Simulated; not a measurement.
Harmonic frequencies (cm⁻¹) at PBE0-D4/def2-TZVP from the program: 28, 38, 110, 541, 576, 662, 697, 704, 893, 900, 926, 942, 958, 981, 1052, 2195, 2199, 2201, 2204, 2220, 2222.

Which molecule is it?
A. `[SiH2]N[SiH3]`•
B. `[CH3][In][N]=C=O`•
C. `[SiH3][N][SiH3]`•
D. `N[SiH][SiH3]`•

C.

Wall-clock times of runs on species here: PBE0-D4/def2-TZVP vibrational analysis (4 runs), 74 s to 1.8 min each. They ran on 2 to 4 threads of Arm Neoverse V2 (where recorded). Some shared hosts; development build.
